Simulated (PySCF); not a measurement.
Job file and geometry (Å, from PBE0-D3(BJ)/def2-SVP) of an NMR shielding run on `[SiH3][GeH2][GeH2][SH]`, Ge2H8SSi, PySCF, GIAO PBE0/pcSseg-1 NMR shielding, non-relativistic, gas phase; density fitting, a coarse starting grid and PySCF grid level 2 are the driver's defaults:

```
$ OMP_NUM_THREADS=1 python probes_run.py task.json out

{"job": {"kind": "nmr", "xc": "PBE0", "basis": "pcSseg-1"}, "charge": 0, "multiplicity": 1}
Si     2.402672    -0.027656    -0.027523
Ge     0.185015     0.777976    -0.425990
Ge    -1.460186    -0.845110     0.297937
S     -3.523874    -0.173569    -0.248434
H      2.337772    -1.421050     0.511883
H      3.102220     0.837395     0.969852
H      3.185806    -0.044930    -1.299912
H     -0.039642     1.066458    -1.922183
H     -0.060355     2.093242     0.341718
H     -1.295680    -2.181452    -0.447477
H     -1.361043    -1.105953     1.816217
H     -3.437036     0.995240     0.423868
```

Q: Write the output of this run.

A: 
```
coarse grid: 47336 points
cycle   1  E = -4845.1818604603  dE = -1.425e+00  |g| = 1.183e+00  |ddm| = 3.303e+00
cycle   2  E = -4845.1384296297  dE =  4.343e-02  |g| = 1.186e+00  |ddm| = 1.227e+00
cycle   3  E = -4845.2661686279  dE = -1.277e-01  |g| = 1.306e-01  |ddm| = 8.657e-01
cycle   4  E = -4845.2691969026  dE = -3.028e-03  |g| = 3.422e-02  |ddm| = 1.816e-01
cycle   5  E = -4845.2695776739  dE = -3.808e-04  |g| = 4.940e-03  |ddm| = 5.122e-02
cycle   6  E = -4845.2695815353  dE = -3.861e-06  |g| = 2.127e-03  |ddm| = 6.381e-03
final grid: 92728 points
cycle   7  E = -4845.2695125616  dE =  1.457e-07  |g| = 2.675e-03  |ddm| = 4.302e-03
cycle   8  E = -4845.2695121737  dE =  3.879e-07  |g| = 3.429e-03  |ddm| = 4.651e-03
cycle   9  E = -4845.2695134455  dE = -1.272e-06  |g| = 1.744e-04  |ddm| = 2.411e-03
cycle  10  E = -4845.2695134500  dE = -4.515e-09  |g| = 8.593e-06  |ddm| = 1.545e-04
cycle  11  E = -4845.2695134500  dE = -2.638e-11  |g| = 2.215e-06  |ddm| = 1.531e-05
converged SCF energy = -4845.2695134500

GIAO shielding tensors (ppm)
atom      isotropic    diamagn.    paramagn.     s11        s22        s33       span
  0 Si     455.641     879.169    -423.528    448.153    450.574    468.194     20.041
  1 Ge    1671.325    2759.319   -1087.994   1639.143   1666.773   1708.059     68.916
  2 Ge    1469.650    2757.842   -1288.192   1307.742   1477.747   1623.460    315.718
  3 S      739.889    1056.158    -316.268    639.399    697.472    882.796    243.398
  4 H       27.769      28.184      -0.415     23.246     27.081     32.982      9.736
  5 H       27.525      27.693      -0.168     23.517     25.237     33.821     10.304
  6 H       27.483      27.622      -0.139     23.514     25.130     33.805     10.291
  7 H       27.682      29.904      -2.222     20.881     23.085     39.080     18.199
  8 H       27.799      30.254      -2.455     21.092     23.278     39.027     17.934
  9 H       26.721      28.899      -2.178     19.888     22.579     37.696     17.807
 10 H       26.308      29.037      -2.729     18.800     22.377     37.748     18.947
 11 H       31.267      29.475       1.792     22.474     28.998     42.330     19.855
```

Relativistic effects, spin–orbit coupling among them, are left out; they matter for Ge and for the light atoms bonded to it.

Size and cost of the density-fitted run: 170 basis functions.

A run of the PBE0/pcSseg-1 NMR shielding calculation behind this (12 atoms in its input) took 32 s of wall time on one thread of Arm Neoverse V2, with a peak memory of 1 GiB. The host was shared with other jobs.
